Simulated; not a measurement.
An input meant for W(C(OH)H)(CO)5 (C₆H₂O₆W) (charge 0, singlet).

```yaml
crystal:
  periodic: [false, false, false]
  atoms:
    - {symbol: W, position_ang: [-0.041373, -0.046076, -0.429631]}
    - {symbol: C, position_ang: [-0.044755, -0.044084, 1.673935]}
    - {symbol: O, position_ang: [0.662940, 0.737747, 2.460332]}
    - {symbol: H, position_ang: [-0.673675, -0.735955, 2.276058]}
    - {symbol: H, position_ang: [0.501499, 0.559677, 3.399157]}
    - {symbol: C, position_ang: [-0.063120, -0.080620, -2.517707]}
    - {symbol: O, position_ang: [-0.070497, -0.094902, -3.661821]}
    - {symbol: C, position_ang: [2.029448, -0.008951, -0.425630]}
    - {symbol: O, position_ang: [3.172381, 0.021173, -0.406519]}
    - {symbol: C, position_ang: [-2.107779, -0.059996, -0.398295]}
    - {symbol: O, position_ang: [-3.252402, -0.072878, -0.370918]}
    - {symbol: C, position_ang: [0.009536, 2.023601, -0.432503]}
    - {symbol: O, position_ang: [0.046803, 3.166572, -0.421670]}
    - {symbol: C, position_ang: [-0.073020, -2.110313, -0.387929]}
    - {symbol: O, position_ang: [-0.095985, -3.254994, -0.356849]}
basis:
  gaussian: {orbitals: def2-mTZVPP, final_grid: {core_spheres: 20, valence_spheres: 16, degree: 47}}
hamiltonian: {xc: {name: TPSS}}
scf: {omitted_lower_state_checks: [starts]}
output: {forces: true}
```

```sh
$ dft run in.yaml --threads 4 --pin off --events-out ev --progress --plain --max-ram 6963MiB
```

Q: Predict how the program answers.

A: The input was rejected before any iteration. The method's name isn't one that the program takes here.
```
Error: YAML parse error: error: line 21 column 19: hamiltonian.xc: no functional is named "TPSS"; the names, which are not case-sensitive, are SVWN5, SPW92, PBE, PBE0, PBEsol, revPBE, revPBE0, RPBE, rPW86-PBE, HSE06, wPBEh, LC-wPBE, HISS, HF, BLYP, B3LYP, B3LYP5, BHLYP, CAM-B3LYP, r2SCAN, r2SCANh, r2SCAN0, r2SCAN50, B97, wB97, wB97X, wB97X-V, B97M-V, wB97M-V, B2PLYP, B2GP-PLYP, PBE0-DH, PBE-QIDH
19 | basis:
20 |   gaussian: {orbitals: def2-mTZVPP, final_grid: {core_spheres: 20, valence_spheres:…
21 | hamiltonian: {xc: {name: TPSS}}
22 | scf: {omitted_lower_state_checks: [starts]}
23 | output: {forces: true}
```

Time and hardware: the run behind this (15 atoms in its input) lasted 0.05 s of wall time on 4 threads of Arm Neoverse V2. The host was shared, and the program was a development build.
